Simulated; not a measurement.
Reactions of `C[N](C)[Cd][F]`.

Gas-phase electronic energies from the program, PBE0-D4/def2-TZVP geometries. CCSD(T)/CBS adds triple-zeta CCSD(T) − MP2 to the extrapolated MP2 energy (def2 sets, frozen cores). This one scheme is used for every species, atoms too. For atomizations the MP2-based limit and the directly extrapolated one differ by several kJ/mol either way, and by 10 to 25 for some Ge, Se and Sn compounds, so smaller differences from it don't rank the levels. DFT in def2-TZVPP. B3LYP here is the variant with VWN-RPA as its local correlation; programs differ in this. Open shells (•) are unrestricted, without spin–orbit coupling. Spin–orbit coupling would lower the free atoms: a little for C, F. def2 core potentials past Kr. Bonds to Cd are less sure, by a few kJ/mol each and by 10 to 20 or more in all where they break to atoms, as the def2 sets lack core-valence functions. One conformer a species, not always the lowest.

```json
{"reaction": "`C[N](C)[Cd][F]` + `[SiH3]N[SiH3]` → `[F][Cd][N]([SiH3])[SiH3]` + `CNC`", "B3LYP-D4 (kJ/mol)": "-31", "ωB97M-V (kJ/mol)": "-37", "r2SCAN-D4 (kJ/mol)": "-32", "CCSD(T)/CBS(def2) (kJ/mol)": "-37"}
{"reaction": "`C[N](C)[Cd][F]` + CH₃OH → `C[O][Cd][F]` + `CNC`", "B3LYP-D4 (kJ/mol)": "-16", "ωB97M-V (kJ/mol)": "-16", "r2SCAN-D4 (kJ/mol)": "-17", "CCSD(T)/CBS(def2) (kJ/mol)": "-14"}
{"reaction": "`C[N](C)[Cd][F]` + CH₃SH → `C[S][Cd][N](C)C` + H–F", "B3LYP-D4 (kJ/mol)": "-35", "ωB97M-V (kJ/mol)": "-36", "r2SCAN-D4 (kJ/mol)": "-34", "CCSD(T)/CBS(def2) (kJ/mol)": "-44"}
{"reaction": "`C[N](C)[Cd][F]` + H₂S → `C[N](C)[Cd][SH]` + H–F", "B3LYP-D4 (kJ/mol)": "-46", "ωB97M-V (kJ/mol)": "-51", "r2SCAN-D4 (kJ/mol)": "-46", "CCSD(T)/CBS(def2) (kJ/mol)": "-58"}
{"reaction": "`C[N](C)[Cd][F]` + H₂O → `C[N](C)[Cd][OH]` + H–F", "B3LYP-D4 (kJ/mol)": "37", "ωB97M-V (kJ/mol)": "37", "r2SCAN-D4 (kJ/mol)": "37", "CCSD(T)/CBS(def2) (kJ/mol)": "32"}
{"reaction": "`C[N](C)[Cd][F]` + CH₃SH → `C[S][Cd][F]` + `CNC`", "B3LYP-D4 (kJ/mol)": "-102", "ωB97M-V (kJ/mol)": "-105", "r2SCAN-D4 (kJ/mol)": "-102", "CCSD(T)/CBS(def2) (kJ/mol)": "-104"}
{"reaction": "`C[N](C)[Cd][F]` + H–F → `[F][Cd][F]` + `CNC`", "B3LYP-D4 (kJ/mol)": "-50", "ωB97M-V (kJ/mol)": "-54", "r2SCAN-D4 (kJ/mol)": "-51", "CCSD(T)/CBS(def2) (kJ/mol)": "-45"}
{"reaction": "`C[N](C)[Cd][F]` → 2 C• + Cd (atom) + F• + 6 H• + N•", "B3LYP-D4 (kJ/mol)": "3671", "ωB97M-V (kJ/mol)": "3692", "r2SCAN-D4 (kJ/mol)": "3685", "CCSD(T)/CBS(def2) (kJ/mol)": "3675"}
{"reaction": "`C[N](C)[Cd][F]` + `CNC` → `C[N](C)[Cd][N](C)C` + H–F", "B3LYP-D4 (kJ/mol)": "67", "ωB97M-V (kJ/mol)": "68", "r2SCAN-D4 (kJ/mol)": "69", "CCSD(T)/CBS(def2) (kJ/mol)": "60"}
{"reaction": "`C[N](C)[Cd][F]` + H₂S → `[F][Cd][SH]` + `CNC`", "B3LYP-D4 (kJ/mol)": "-111", "ωB97M-V (kJ/mol)": "-118", "r2SCAN-D4 (kJ/mol)": "-113", "CCSD(T)/CBS(def2) (kJ/mol)": "-116"}
```

Largest T1 diagnostic: 0.018, for `[F][Cd][F]`.

Wall-clock times of runs on species here (2 to 19 atoms): PBE0-D4/def2-TZVPP single point (17 runs), 0.15 to 7.5 s each on 2 to 4 threads, plus one NVIDIA H100 GPU for 3 of the runs; r2SCAN-D4/def2-TZVPP single point (17 runs), 0.45 to 11 s each on 2 to 4 threads, plus one NVIDIA H100 GPU for 3 of the runs; CCSD(T)/def2-TZVPP single point (17 runs), 0.25 s to 10 min each on 2 to 4 threads, plus one NVIDIA H100 GPU for 4 of the runs; PBE0-D4/def2-TZVP vibrational analysis (15 runs), 0.8 s to 2.8 min each on 2 to 4 threads, plus one NVIDIA H100 GPU for one of the runs. They ran on various AMD EPYC, Arm Neoverse and Intel Xeon processors (where recorded). Some hosts and some GPUs were shared, so the times are rough. The program was a development build.
